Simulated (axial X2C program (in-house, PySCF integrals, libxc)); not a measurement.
**Spin–orbit effects down a group: molecules with H, PBE0**

All values come from calculations with an axial X2C code built on PySCF integrals, spin-free (one-electron X2C) or two-component (2c: spin–orbit coupling with atomic mean-field Coulomb and Gaunt terms, which also bring small scalar terms), in Dyall basis sets with cores contracted in-house; open shells are unrestricted.

Basis sets: Ag dyall-cv3z, Au dyall-cv3z, Cu dyall-cv3z, H dyall-v3z, Rg dyall-cv3z.

```json
{"molecule": "CuH", "spin-free state": "M_S = 0, Λ = 0", "Re (Å)": "1.459", "ωe (cm⁻¹)": "1962.2", "De (eV)": "2.70", "2c state": "Ω = 0", "Re 2c (Å)": "1.460", "ωe 2c (cm⁻¹)": "1961.0", "De 2c (eV)": "2.70"}
{"molecule": "AgH", "spin-free state": "M_S = 0, Λ = 0", "Re (Å)": "1.624", "ωe (cm⁻¹)": "1764.3", "De (eV)": "2.28", "2c state": "Ω = 0", "Re 2c (Å)": "1.624", "ωe 2c (cm⁻¹)": "1763.8", "De 2c (eV)": "2.28"}
{"molecule": "AuH", "spin-free state": "M_S = 0, Λ = 0", "Re (Å)": "1.533", "ωe (cm⁻¹)": "2269.7", "De (eV)": "3.03", "2c state": "Ω = 0", "Re 2c (Å)": "1.532", "ωe 2c (cm⁻¹)": "2276.0", "De 2c (eV)": "3.06"}
{"molecule": "RgH", "spin-free state": "M_S = 0, Λ = 0", "Re (Å)": "1.521", "ωe (cm⁻¹)": "2760.5", "De (eV)": "3.40", "2c state": "Ω = 0", "Re 2c (Å)": "1.529", "ωe 2c (cm⁻¹)": "2674.0", "De 2c (eV)": "2.75"}
```

Each entry is the lowest single determinant of a limited PBE0 search at one distance. De goes to single-determinant-based atoms at the same level (for ions the charge split of lowest energy) and is withheld (n/a) where an atom does not fit its ground term or J level. Main or longest-lived isotopes. The functionals have no current term, which raises determinants with orbital currents.

Timing: 8 timed runs behind this (inputs of 2 atoms) needed 2.6 to 7.8 s of wall time each (median 3.5 s), on one thread of various Arm Neoverse and Intel Xeon processors. The hosts were shared, so the times are rough.
